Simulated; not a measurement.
`[CH3][Nb]([OH])([OH])=[S]` + H–F → `[CH3][Nb]([OH])([F])=[S]` + H₂O at 298.15 K and 1 bar (ligand exchange at the Nb–O bond).

Gas-phase electronic energies from the program, PBE0-D4/def2-TZVP geometries. CCSD(T)/CBS adds triple-zeta CCSD(T) − MP2 to the extrapolated MP2 energy (def2 sets, frozen cores). This one scheme is used for every species. def2 core potentials past Kr. For Nb outer-core shells are correlated without core-valence functions, which leaves a few kJ/mol of doubt a bond. One conformer a species, not always the lowest.

| species | CCSD(T)/CBS energy (Eh) | H − E (kJ/mol) | S (J/(mol·K)) |
| --- | --- | --- | --- |
| `[CH3][Nb]([OH])([OH])=[S]` | -646.25735 | 190.5 | 376.9 |
| H–F | -100.39570 | 33.5 | 173.6 |
| `[CH3][Nb]([OH])([F])=[S]` | -670.28419 | 160.2 | 369.5 |
| H₂O | -76.37941 | 66.4 | 188.7 |

H − E and S are ideal-gas, rigid-rotor, harmonic terms from PBE0-D4/def2-TZVP, for one conformer and one mirror image of each species. 1 Eh = 2625.50 kJ/mol, R = 8.31446 J/(mol·K).

Question: By hand: ΔE, ΔH, ΔS and ΔG.

Answer: ΔE = (-670.28419) + (-76.37941) − (-646.25735) − (-100.39570) = -0.01055 Eh = -27.7 kJ/mol. Δ(H − E) = 160.2 + 66.4 − 190.5 − 33.5 = 2.6, so ΔH = -25.1 kJ/mol. ΔS = 369.5 + 188.7 − 376.9 − 173.6 = 7.7 J/(mol·K). ΔG = -25.1 − 298.15 × (7.7)/1000 = -27.4 kJ/mol.

Question: By hand: the equilibrium constant, and the temperature at which ΔG would vanish if ΔH and ΔS stayed fixed.

Answer: log₁₀ K = −ΔG/(RT ln 10) = 4.8. ΔH and −TΔS have one sign here, so there is no such temperature.

The number of gas molecules stays the same, so ΔS is small and ΔH decides. A doubt of 5 kJ/mol in ΔE shifts log₁₀ K by 0.9 here. Other conformers and mirror images would add mixing entropy, several J/(mol·K) or more a flexible species. These are equilibria of isolated gas molecules and say nothing of rates. Largest T1 diagnostic: 0.023 (customary marks: 0.02 for closed shells, 0.045 for open ones).

ΔS is within the doubt of such terms, so its sign, and with it that verdict, could turn.

Wall-clock times of runs on species here (2 to 10 atoms): PBE0-D4/def2-TZVP relaxation (4 runs), 0.76 to 13 s each; PBE0-D4/def2-TZVP vibrational analysis (4 runs), 0.8 to 92 s each. They ran on 2 to 4 threads of Intel Xeon 6975P-C (where recorded). Some hosts were shared, and the program was a development build.
